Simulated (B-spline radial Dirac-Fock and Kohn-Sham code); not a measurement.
# Elastic and transport cross sections of oganesson for electrons

Calculated with a radial finite-basis atomic code, using relativistic (Dirac) partial waves in the static field of the Dirac-Fock atom with Furness-McCarthy exchange, without polarisation or absorption potentials. σ_tr1 and σ_tr2 weight the cross section with 1 − P₁ and 1 − P₂ of cos θ; "backward" is the share scattered beyond 90°.

```csv
energy (eV),σ (a₀²),σ_tr1 (a₀²),σ_tr2 (a₀²),σ/σ_tr1,backward (%)
489,20.1,3.70,5.14,5.44,5.6
500,19.8,3.69,5.13,5.37,5.8
601,17.7,3.61,4.93,4.90,7.3
639,17.1,3.56,4.81,4.80,7.9
672,16.6,3.51,4.69,4.73,8.3
1000,13.8,2.95,3.48,4.68,10
1200,12.8,2.62,2.92,4.88,9.7
1500,11.7,2.21,2.35,5.27,8.4
1530,11.6,2.18,2.30,5.31,8.2
1810,10.8,1.88,1.96,5.72,7.2
2000,?,?,?,?,?
2340,9.58,1.47,1.54,6.52,6.1
2730,8.92,1.25,1.33,7.12,5.6
3000,8.54,1.13,1.22,7.54,5.3
3020,8.51,1.12,1.21,7.57,5.3
4060,7.40,0.803,0.926,9.21,4.5
4420,7.10,0.726,0.855,9.78,4.2
4500,7.04,0.711,0.841,9.90,4.2
```

Problem. Fill in the row for 2 keV.

Solution. σ = 10.3 a₀², σ_tr1 = 1.72 a₀², σ_tr2 = 1.78 a₀², σ/σ_tr1 = 6.00, backward 6.7 %. The ratio σ/σ_tr1 is roughly the number of elastic collisions that randomise the direction.
